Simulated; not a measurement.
# Molecular dynamics of BClFH$_{2}$N

Input file:

```yaml
crystal:
  periodic: [false, false, false]
  atoms:
    - { symbol: B, position_ang: [-0.056561, 0.081921, 0.009228] }
    - { symbol: Cl, position_ang: [-0.005292, -0.438441, 1.703649] }
    - { symbol: F, position_ang: [1.051381, 0.416329, -0.623689] }
    - { symbol: "N", position_ang: [-1.322891, 0.043099, -0.713773] }
    - { symbol: H, position_ang: [-1.989624, -0.628602, -0.3827] }
    - { symbol: H, position_ang: [-1.025765, 1.8e-05, -1.745202] }
basis:
  gaussian: { orbitals: def2-SVP }
hamiltonian:
  xc: pbe
md:
  timestep: 0.5
  n_steps: 166
  ensemble: nvt_langevin
  temperature: 300.0
  initial_velocities: maxwell_boltzmann
  seed: 751648
  friction: 0.005
  temperature_schedule:
    - { n_steps: 41, end_temperature: 300.0 }
    - { n_steps: 125, end_temperature: 600.0 }
```

Run as:

```bash
$ dft run input.yaml --threads 1 --pin off --max-ram 2048MiB --backend cpu --events-out ev --progress --plain --runs-dir out
```

It goes on from the last frame of an earlier run, with new velocities.

Output, in part (one step line in 2, the closing report, with atoms numbered from 0):

```
md step     0: t =     0.00 fs  T =   250.0 K (target 300.0 K)  F+E_penalty+E_count = -17423.98423740 eV  E_kin = 0.193890 eV  (25 SCF iters)
md step     2: t =     1.00 fs  T =   224.7 K (target 300.0 K)  F+E_penalty+E_count = -17423.96327596 eV  E_kin = 0.174240 eV  (28 SCF iters)
md step     4: t =     2.00 fs  T =   267.4 K (target 300.0 K)  F+E_penalty+E_count = -17423.99721227 eV  E_kin = 0.207396 eV  (28 SCF iters)
md step     6: t =     3.00 fs  T =   345.9 K (target 300.0 K)  F+E_penalty+E_count = -17424.05279735 eV  E_kin = 0.268270 eV  (28 SCF iters)
md step     8: t =     4.00 fs  T =   388.5 K (target 300.0 K)  F+E_penalty+E_count = -17424.08902798 eV  E_kin = 0.301303 eV  (27 SCF iters)
md step    10: t =     5.00 fs  T =   414.8 K (target 300.0 K)  F+E_penalty+E_count = -17424.10504726 eV  E_kin = 0.321675 eV  (28 SCF iters)
md step    12: t =     6.00 fs  T =   482.7 K (target 300.0 K)  F+E_penalty+E_count = -17424.14158974 eV  E_kin = 0.374352 eV  (28 SCF iters)
md step    14: t =     7.00 fs  T =   566.1 K (target 300.0 K)  F+E_penalty+E_count = -17424.20329015 eV  E_kin = 0.439056 eV  (28 SCF iters)
md step    16: t =     8.00 fs  T =   553.7 K (target 300.0 K)  F+E_penalty+E_count = -17424.21273333 eV  E_kin = 0.429436 eV  (28 SCF iters)
md step    18: t =     9.00 fs  T =   478.6 K (target 300.0 K)  F+E_penalty+E_count = -17424.15670300 eV  E_kin = 0.371186 eV  (27 SCF iters)
md step    20: t =    10.00 fs  T =   392.6 K (target 300.0 K)  F+E_penalty+E_count = -17424.09552153 eV  E_kin = 0.304497 eV  (29 SCF iters)
md step    22: t =    11.00 fs  T =   378.5 K (target 300.0 K)  F+E_penalty+E_count = -17424.06744882 eV  E_kin = 0.293552 eV  (29 SCF iters)
md step    24: t =    12.00 fs  T =   377.4 K (target 300.0 K)  F+E_penalty+E_count = -17424.06889130 eV  E_kin = 0.292727 eV  (28 SCF iters)
md step    26: t =    13.00 fs  T =   366.5 K (target 300.0 K)  F+E_penalty+E_count = -17424.07599518 eV  E_kin = 0.284213 eV  (28 SCF iters)
md step    28: t =    14.00 fs  T =   358.2 K (target 300.0 K)  F+E_penalty+E_count = -17424.07122520 eV  E_kin = 0.277805 eV  (29 SCF iters)
md step    30: t =    15.00 fs  T =   347.0 K (target 300.0 K)  F+E_penalty+E_count = -17424.07619333 eV  E_kin = 0.269091 eV  (29 SCF iters)
md step    32: t =    16.00 fs  T =   407.4 K (target 300.0 K)  F+E_penalty+E_count = -17424.12916324 eV  E_kin = 0.315990 eV  (28 SCF iters)
md step    34: t =    17.00 fs  T =   485.7 K (target 300.0 K)  F+E_penalty+E_count = -17424.18386646 eV  E_kin = 0.376686 eV  (27 SCF iters)
md step    36: t =    18.00 fs  T =   514.6 K (target 300.0 K)  F+E_penalty+E_count = -17424.18663290 eV  E_kin = 0.399132 eV  (27 SCF iters)
md step    38: t =    19.00 fs  T =   470.0 K (target 300.0 K)  F+E_penalty+E_count = -17424.15300406 eV  E_kin = 0.364501 eV  (27 SCF iters)
md step    40: t =    20.00 fs  T =   416.9 K (target 300.0 K)  F+E_penalty+E_count = -17424.12008304 eV  E_kin = 0.323356 eV  (27 SCF iters)
md step    42: t =    21.00 fs  T =   374.9 K (target 301.2 K)  F+E_penalty+E_count = -17424.09238736 eV  E_kin = 0.290763 eV  (27 SCF iters)
md step    44: t =    22.00 fs  T =   363.1 K (target 306.0 K)  F+E_penalty+E_count = -17424.07711176 eV  E_kin = 0.281589 eV  (28 SCF iters)
md step    46: t =    23.00 fs  T =   381.5 K (target 310.8 K)  F+E_penalty+E_count = -17424.07093145 eV  E_kin = 0.295870 eV  (27 SCF iters)
md step    48: t =    24.00 fs  T =   354.3 K (target 315.6 K)  F+E_penalty+E_count = -17424.05163293 eV  E_kin = 0.274770 eV  (27 SCF iters)
md step    50: t =    25.00 fs  T =   333.2 K (target 320.4 K)  F+E_penalty+E_count = -17424.05122840 eV  E_kin = 0.258415 eV  (28 SCF iters)
md step    52: t =    26.00 fs  T =   387.8 K (target 325.2 K)  F+E_penalty+E_count = -17424.08771171 eV  E_kin = 0.300750 eV  (27 SCF iters)
md step    54: t =    27.00 fs  T =   430.5 K (target 330.0 K)  F+E_penalty+E_count = -17424.11226195 eV  E_kin = 0.333868 eV  (27 SCF iters)
md step    56: t =    28.00 fs  T =   440.5 K (target 334.8 K)  F+E_penalty+E_count = -17424.10967687 eV  E_kin = 0.341609 eV  (28 SCF iters)
md step    58: t =    29.00 fs  T =   429.2 K (target 339.6 K)  F+E_penalty+E_count = -17424.09522675 eV  E_kin = 0.332886 eV  (26 SCF iters)
md step    60: t =    30.00 fs  T =   394.0 K (target 344.4 K)  F+E_penalty+E_count = -17424.07924548 eV  E_kin = 0.305608 eV  (28 SCF iters)
md step    62: t =    31.00 fs  T =   383.8 K (target 349.2 K)  F+E_penalty+E_count = -17424.07378588 eV  E_kin = 0.297665 eV  (28 SCF iters)
md step    64: t =    32.00 fs  T =   351.6 K (target 354.0 K)  F+E_penalty+E_count = -17424.06459088 eV  E_kin = 0.272722 eV  (28 SCF iters)
md step    66: t =    33.00 fs  T =   328.2 K (target 358.8 K)  F+E_penalty+E_count = -17424.03480514 eV  E_kin = 0.254523 eV  (28 SCF iters)
md step    68: t =    34.00 fs  T =   286.2 K (target 363.6 K)  F+E_penalty+E_count = -17423.99069099 eV  E_kin = 0.221986 eV  (28 SCF iters)
md step    70: t =    35.00 fs  T =   292.2 K (target 368.4 K)  F+E_penalty+E_count = -17423.98494588 eV  E_kin = 0.226590 eV  (29 SCF iters)
md step    72: t =    36.00 fs  T =   307.6 K (target 373.2 K)  F+E_penalty+E_count = -17424.01696745 eV  E_kin = 0.238559 eV  (28 SCF iters)
md step    74: t =    37.00 fs  T =   361.3 K (target 378.0 K)  F+E_penalty+E_count = -17424.03653276 eV  E_kin = 0.280197 eV  (28 SCF iters)
md step    76: t =    38.00 fs  T =   365.5 K (target 382.8 K)  F+E_penalty+E_count = -17424.03643500 eV  E_kin = 0.283441 eV  (28 SCF iters)
md step    78: t =    39.00 fs  T =   367.4 K (target 387.6 K)  F+E_penalty+E_count = -17424.04372523 eV  E_kin = 0.284932 eV  (28 SCF iters)
md step    80: t =    40.00 fs  T =   395.3 K (target 392.4 K)  F+E_penalty+E_count = -17424.05717950 eV  E_kin = 0.306579 eV  (28 SCF iters)
md step    82: t =    41.00 fs  T =   402.7 K (target 397.2 K)  F+E_penalty+E_count = -17424.06622474 eV  E_kin = 0.312304 eV  (28 SCF iters)
md step    84: t =    42.00 fs  T =   414.0 K (target 402.0 K)  F+E_penalty+E_count = -17424.05989795 eV  E_kin = 0.321114 eV  (28 SCF iters)
md step    86: t =    43.00 fs  T =   402.6 K (target 406.8 K)  F+E_penalty+E_count = -17424.04315224 eV  E_kin = 0.312215 eV  (28 SCF iters)
md step    88: t =    44.00 fs  T =   433.4 K (target 411.6 K)  F+E_penalty+E_count = -17424.06348488 eV  E_kin = 0.336163 eV  (28 SCF iters)
md step    90: t =    45.00 fs  T =   557.6 K (target 416.4 K)  F+E_penalty+E_count = -17424.12801644 eV  E_kin = 0.432437 eV  (28 SCF iters)
md step    92: t =    46.00 fs  T =   574.5 K (target 421.2 K)  F+E_penalty+E_count = -17424.14958735 eV  E_kin = 0.445561 eV  (28 SCF iters)
md step    94: t =    47.00 fs  T =   510.2 K (target 426.0 K)  F+E_penalty+E_count = -17424.14481690 eV  E_kin = 0.395684 eV  (28 SCF iters)
md step    96: t =    48.00 fs  T =   525.3 K (target 430.8 K)  F+E_penalty+E_count = -17424.16245952 eV  E_kin = 0.407381 eV  (28 SCF iters)
md step    98: t =    49.00 fs  T =   544.1 K (target 435.6 K)  F+E_penalty+E_count = -17424.17977692 eV  E_kin = 0.421945 eV  (27 SCF iters)
md step   100: t =    50.00 fs  T =   556.6 K (target 440.4 K)  F+E_penalty+E_count = -17424.18615731 eV  E_kin = 0.431711 eV  (28 SCF iters)
md step   102: t =    51.00 fs  T =   576.8 K (target 445.2 K)  F+E_penalty+E_count = -17424.18354641 eV  E_kin = 0.447379 eV  (27 SCF iters)
md step   104: t =    52.00 fs  T =   535.4 K (target 450.0 K)  F+E_penalty+E_count = -17424.16525267 eV  E_kin = 0.415246 eV  (27 SCF iters)
md step   106: t =    53.00 fs  T =   549.5 K (target 454.8 K)  F+E_penalty+E_count = -17424.14079848 eV  E_kin = 0.426141 eV  (28 SCF iters)
md step   108: t =    54.00 fs  T =   495.9 K (target 459.6 K)  F+E_penalty+E_count = -17424.09820720 eV  E_kin = 0.384617 eV  (28 SCF iters)
md step   110: t =    55.00 fs  T =   462.8 K (target 464.4 K)  F+E_penalty+E_count = -17424.03792864 eV  E_kin = 0.358904 eV  (27 SCF iters)
md step   112: t =    56.00 fs  T =   461.7 K (target 469.2 K)  F+E_penalty+E_count = -17424.00767216 eV  E_kin = 0.358105 eV  (27 SCF iters)
md step   114: t =    57.00 fs  T =   504.6 K (target 474.0 K)  F+E_penalty+E_count = -17424.02422498 eV  E_kin = 0.391335 eV  (27 SCF iters)
md step   116: t =    58.00 fs  T =   507.3 K (target 478.8 K)  F+E_penalty+E_count = -17424.02032150 eV  E_kin = 0.393421 eV  (27 SCF iters)
md step   118: t =    59.00 fs  T =   535.7 K (target 483.6 K)  F+E_penalty+E_count = -17423.99234348 eV  E_kin = 0.415504 eV  (27 SCF iters)
md step   120: t =    60.00 fs  T =   513.8 K (target 488.4 K)  F+E_penalty+E_count = -17423.98185765 eV  E_kin = 0.398500 eV  (27 SCF iters)
md step   122: t =    61.00 fs  T =   550.2 K (target 493.2 K)  F+E_penalty+E_count = -17424.00112675 eV  E_kin = 0.426701 eV  (28 SCF iters)
md step   124: t =    62.00 fs  T =   538.6 K (target 498.0 K)  F+E_penalty+E_count = -17424.01588471 eV  E_kin = 0.417705 eV  (28 SCF iters)
md step   126: t =    63.00 fs  T =   516.9 K (target 502.8 K)  F+E_penalty+E_count = -17424.00199654 eV  E_kin = 0.400897 eV  (27 SCF iters)
md step   128: t =    64.00 fs  T =   475.7 K (target 507.6 K)  F+E_penalty+E_count = -17423.94322072 eV  E_kin = 0.368898 eV  (27 SCF iters)
md step   130: t =    65.00 fs  T =   389.5 K (target 512.4 K)  F+E_penalty+E_count = -17423.86636676 eV  E_kin = 0.302050 eV  (27 SCF iters)
md step   132: t =    66.00 fs  T =   427.2 K (target 517.2 K)  F+E_penalty+E_count = -17423.85919681 eV  E_kin = 0.331307 eV  (29 SCF iters)
md step   134: t =    67.00 fs  T =   450.6 K (target 522.0 K)  F+E_penalty+E_count = -17423.87984774 eV  E_kin = 0.349447 eV  (29 SCF iters)
md step   136: t =    68.00 fs  T =   419.4 K (target 526.8 K)  F+E_penalty+E_count = -17423.84852195 eV  E_kin = 0.325260 eV  (27 SCF iters)
md step   138: t =    69.00 fs  T =   376.8 K (target 531.6 K)  F+E_penalty+E_count = -17423.79612928 eV  E_kin = 0.292193 eV  (29 SCF iters)
md step   140: t =    70.00 fs  T =   372.9 K (target 536.4 K)  F+E_penalty+E_count = -17423.78686631 eV  E_kin = 0.289185 eV  (30 SCF iters)
md step   142: t =    71.00 fs  T =   415.3 K (target 541.2 K)  F+E_penalty+E_count = -17423.83568194 eV  E_kin = 0.322086 eV  (30 SCF iters)
md step   144: t =    72.00 fs  T =   494.3 K (target 546.0 K)  F+E_penalty+E_count = -17423.91322776 eV  E_kin = 0.383347 eV  (27 SCF iters)
md step   146: t =    73.00 fs  T =   557.0 K (target 550.8 K)  F+E_penalty+E_count = -17423.96755114 eV  E_kin = 0.431960 eV  (28 SCF iters)
md step   148: t =    74.00 fs  T =   566.7 K (target 555.6 K)  F+E_penalty+E_count = -17423.94533807 eV  E_kin = 0.439492 eV  (28 SCF iters)
md step   150: t =    75.00 fs  T =   482.2 K (target 560.4 K)  F+E_penalty+E_count = -17423.89226680 eV  E_kin = 0.373958 eV  (28 SCF iters)
md step   152: t =    76.00 fs  T =   510.7 K (target 565.2 K)  F+E_penalty+E_count = -17423.92824264 eV  E_kin = 0.396063 eV  (28 SCF iters)
md step   154: t =    77.00 fs  T =   509.8 K (target 570.0 K)  F+E_penalty+E_count = -17423.96005667 eV  E_kin = 0.395378 eV  (28 SCF iters)
md step   156: t =    78.00 fs  T =   469.9 K (target 574.8 K)  F+E_penalty+E_count = -17423.91563340 eV  E_kin = 0.364453 eV  (28 SCF iters)
md step   158: t =    79.00 fs  T =   438.4 K (target 579.6 K)  F+E_penalty+E_count = -17423.85874463 eV  E_kin = 0.339973 eV  (29 SCF iters)
md step   160: t =    80.00 fs  T =   450.3 K (target 584.4 K)  F+E_penalty+E_count = -17423.87992860 eV  E_kin = 0.349211 eV  (28 SCF iters)
md step   162: t =    81.00 fs  T =   561.7 K (target 589.2 K)  F+E_penalty+E_count = -17423.98525226 eV  E_kin = 0.435648 eV  (28 SCF iters)
md step   164: t =    82.00 fs  T =   727.3 K (target 594.0 K)  F+E_penalty+E_count = -17424.10261710 eV  E_kin = 0.564047 eV  (28 SCF iters)
md step   166: t =    83.00 fs  T =   778.9 K (target 598.8 K)  F+E_penalty+E_count = -17424.15207519 eV  E_kin = 0.604053 eV  (26 SCF iters)
Total energy: -17424.15210186 eV, -640.3257792288 hartree
Atom 0 at    -0.044902     0.065108     0.044697 Å, force     1.406686    -0.897832     0.356982 eV/Å
Atom 1 at    -0.238361    -0.457484     1.740183 Å, force     0.238536     0.262817    -0.032308 eV/Å
Atom 2 at     1.173887    -0.037282    -0.570928 Å, force    -0.746894     0.103247     0.651869 eV/Å
Atom 3 at    -1.131612     0.417546    -0.711544 Å, force     0.052055     0.242978    -1.448845 eV/Å
Atom 4 at    -2.087166     0.512874    -0.467429 Å, force    -1.153547     0.010411     0.808423 eV/Å
Atom 5 at    -1.034420     0.363284    -1.721546 Å, force     0.203164     0.278380    -0.336122 eV/Å
Dipole moment:    -0.494882     0.122278    -0.366535 e Å
```

The run went to its last step. The schedule's set-point averaged 500 K over the second half and the system 500 K. A run of 0.083 ps of so small a system gives no equilibrium averages.

The same pairs are bonded in the first frame and the last. Pairs count as bonded within 1.25 times the sum of covalent radii (0.12 Å more for H–H).

Last frame:

```xyz
6
Properties=species:S:1:pos:R:3
B -0.045 0.065 0.045
Cl -0.238 -0.458 1.740
F 1.174 -0.037 -0.571
N -1.132 0.417 -0.712
H -2.087 0.513 -0.467
H -1.034 0.363 -1.722
```

Run time: 3.4 min on 1 thread of Arm Neoverse V2, on a shared host, peak memory 0.11 GiB.
